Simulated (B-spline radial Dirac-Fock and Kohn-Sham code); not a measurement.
Atomic SCF run for Cf³⁺

ΔSCF core binding energies without Breit or QED terms, calculated with a B-spline atomic structure program. Keys: rel is the Hamiltonian (dirac, or spin-free x2c and nr, where L3 and M5 stand for the whole 2p and 3d shells), method is hf or an exchange,correlation pair (spin-unpolarised, also for the hole states), nuc the nuclear model, radius_factor scales its radius, rmax is the box in bohr, h the logarithmic mesh step, order the B-spline order, points the quadrature points per cell, c_factor scales the speed of light, and damp, ndamp, maxit and tol steer the iteration. The run stops when the commutator error falls below 10·tol·max(1, Z/10), or the numerical noise floor, and the energy has settled to about 1e-8 Ha; the virial ratio is −V/T.

Input (task.json):

```json
{"items": [{"Z": 98, "q": 3, "cfg": [[1, 0, 2], [2, 0, 2], [2, 1, 6], [3, 0, 2], [3, 1, 6], [3, 2, 10], [4, 0, 2], [4, 1, 6], [4, 2, 10], [4, 3, 14], [5, 0, 2], [5, 1, 6], [5, 2, 10], [5, 3, 9], [6, 0, 2], [6, 1, 6]], "A": 251, "rrms": 5.8435, "do": "settings", "holes": ["K", "L3", "M5"],
  "settings": [{"rel": "dirac", "method": "hf", "nuc": "gauss", "radius_factor": 1.0, "rmax": 45.0, "h": 0.3, "order": 8, "points": 10, "c_factor": 1.0, "maxit": 60, "damp": 0.5, "ndamp": 3, "tol": 1e-08}]}]}
```

Command: `python xray2_run.py task.json out`

Ground-state iterations:

```
iter   energy (Ha)        error
   1   -33031.47206768  4.70e+00
   2   -33048.40495963  8.21e-01
   3   -33057.50739629  2.50e-01
   4   -33058.22697304  9.12e-02
   5   -33058.30763114  2.60e-02
   6   -33058.31783408  8.90e-03
   7   -33058.31910239  2.37e-03
   8   -33058.31924885  8.12e-04
   9   -33058.31925851  4.77e-05
  10   -33058.31925855  7.38e-06
  11   -33058.31925855  2.20e-07
```

The ground state converged in 11 iterations, with total energy -33058.31926 Ha, virial ratio 1.78835 and highest orbital energy -39.40 eV. ΔSCF binding energies: K (1s) 135897.0 eV, L3 (2p3/2) 20014.5 eV, M5 (3d5/2) 4293.5 eV.
